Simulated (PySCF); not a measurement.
F₄Sb (SMILES [F][Sb+]([F])([F])[F]), charge +1, singlet, at a GFN2-xTB geometry (all electrons, no relativity); M06/STO-3G in PySCF.

A correct input:

PySCF was given this input:
```python
from pyscf import gto, scf, dft

mol = gto.Mole()
mol.atom = '''
    Sb    0.00000000    0.00000000    0.00000000
    F     1.78716823   -0.30357238   -0.62788667
    F    -0.08155754    0.81022628    1.73702329
    F    -0.73508024    1.12801739   -1.36660234
    F    -0.97053045   -1.63467128    0.25746573
'''
mol.basis = 'sto-3g'
mol.charge = 1
mol.verbose = 4
mol.build()

mf = dft.RKS(mol)
mf.xc = 'm06'
mf.kernel()
```

It converges to -6646.42274 Eh.

Edit:
```diff
 mol.charge = 1
+mol.max_memory = 4
 mol.build()
```

Task: What happens when this is run?

Result: max_memory was typed in GB, but PySCF reads MB. The program accepts it and gives the same energy as the correct input, -6646.42274 Eh, so here the slip does no harm.

Edit:
```diff
 mol.basis = 'sto-3g'
-mol.charge = 1
 mol.build()
```

Task: What does the program do after this edit?

Result: The charge was left out. The program stops before any SCF cycle: `RuntimeError: Electron number 87 and spin 0 are not consistent`.

Edit:
```diff
 mf.xc = 'm06'
+mf.max_cycle = 3
 mf.kernel()
```

Task: What does the program do after this edit?

Result: max_cycle is too small for the SCF. The run doesn't converge: `SCF not converged.`.

Edit:
```diff
 mol.charge = 1
+mol.unit = 'Bohr'
 mol.build()
```

Task: What does the program do after this edit?

Result: unit='Bohr' was typed over coordinates in ångström. The run ends without an error, but with the wrong result: -6634.11003 Eh against -6646.42274 Eh for the correct input (12.31 Eh). Signs: nuclear repulsion 1112.40 Eh in place of 588.66 Eh.
